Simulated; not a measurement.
PBE against PBE0 for Al(Me)Cl (SMILES [CH3][Al][Cl]), multiplicity 2. Each level is taken at its own relaxed geometries (where no basis is named, def2-TZVP; DFT functionals carry a dispersion term only where D3 is named).

The structure compared is the lowest at PBE0 among those that both levels reach and that pass the checks made (modes over 15 cm⁻¹, clear bonding, no singlet with degenerate open orbitals and, where defined, T1 under 0.022 for singlets or 0.03 for open shells and <S²> within 0.1 of the pure value). Its geometry at PBE0:

```xyz
6

Al     0.8184    -0.5254     0.9810
C     -0.0189     0.5608    -0.4246
H     -1.0209     0.8559    -0.0972
H     -0.1269    -0.0477    -1.3281
H      0.5538     1.4570    -0.6665
Cl    -0.2054    -2.3006     1.5356
```
Charge 0, spin multiplicity 2.

```json
[
 {"quantity": "Cs saddle (mode on H atoms) above the Cs minimum (kcal/mol)", "PBE": "0.2", "PBE0": "0.2", "PBE − PBE0": "0.0"},
 {"quantity": "mean Cl–Al bond (Å)", "PBE": "2.140", "PBE0": "2.123", "PBE − PBE0": "+0.017"},
 {"quantity": "mean C–Al bond (Å)", "PBE": "1.980", "PBE0": "1.964", "PBE − PBE0": "+0.016"},
 {"quantity": "mean C–H bond (Å)", "PBE": "1.100", "PBE0": "1.093", "PBE − PBE0": "+0.007"},
 {"quantity": "highest mode (cm⁻¹)", "PBE": "3073", "PBE0": "3151", "PBE − PBE0": "-78"},
 {"quantity": "harmonic zero-point energy (kcal/mol)", "PBE": "22.09", "PBE0": "22.75", "PBE − PBE0": "-0.65"}
]
```

Energy differences are electronic, without zero-point terms. The ab initio and DFT runs are unrestricted. Only some starts were tried; other isomers or loose complexes may lie lower. Modes are matched by rank, not by symmetry. 

PBE0 is itself an approximate functional, so these are differences between two approximations. Differences are taken before rounding.
Like structures have the same bonds, angles within 12° and torsions within 30°; open shells and d-metal species must also agree within 0.045 Å and 12 % in the top mode, and such a diatomic may not be both longer by over 0.015 Å and stiffer by over 3 % at one level, to screen out the grossest mismatches of electronic state.
Bonds are judged by distance (1.2 times the sum of covalent radii, 1.32 for bridging hydrogen, 1.5 where pieces are held stiffly; atoms across a flat four-ring of two O, N, S or halogen bridges, and doubly bridged s-block atoms, are not joined).
